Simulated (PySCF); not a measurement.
CH4O4Si, SMILES C(O)([SiH](O)O)=O. Heavy atoms are numbered as in [O:1]=[C:2]([OH:3])[SiH:4]([OH:5])[OH:6]. Hydrogens are named by the atom that carries them.

Geometry optimised at PBE0-D3(BJ)/def2-SVP. Other conformers were not sampled.

Method: PySCF with PBE/def2-TZVP.

ESP charges are fitted to the potential on shells at 1.4 to 2.0 van der Waals radii. Atomic charges (e), one atom of each kind:

```csv
atom,IAO,Löwdin,Mulliken,meta-Löwdin,ESP fit
O1,-0.43,0.11,-0.29,-0.43,-0.47
C2,0.24,-0.61,0.16,0.26,0.46
O3 (OH),-0.44,0.13,-0.30,-0.41,-0.53
Si4 (SiH),1.24,0.03,0.48,1.09,0.66
O5 (OH),-0.78,…,-0.47,-0.73,-0.63
H on O3,0.36,…,0.29,0.34,0.43
H on Si4,-0.15,…,-0.05,-0.12,-0.11
H on O5,0.37,…,0.33,0.36,0.40
```

**Question.** Complete the blanks. (The exact figures need the calculation; the answer reports its results.)

**Answer.** 
- O5 (OH), Löwdin: -0.09
- H on O3, Löwdin: 0.18
- H on Si4, Löwdin: -0.04
- H on O5, Löwdin: 0.18

**Question.** Give the Mayer and Wiberg (Löwdin basis) orders of the bonds. (The exact figures need the calculation; the answer reports its results.)

**Answer.** 
```tsv
bond	Mayer	Wiberg
O1–C2	1.95	2.68
C2–O3	1.24	1.89
C2–Si4	0.88	0.95
Si4–O5	1.29	1.72
Si4–O6	1.28	1.72
```
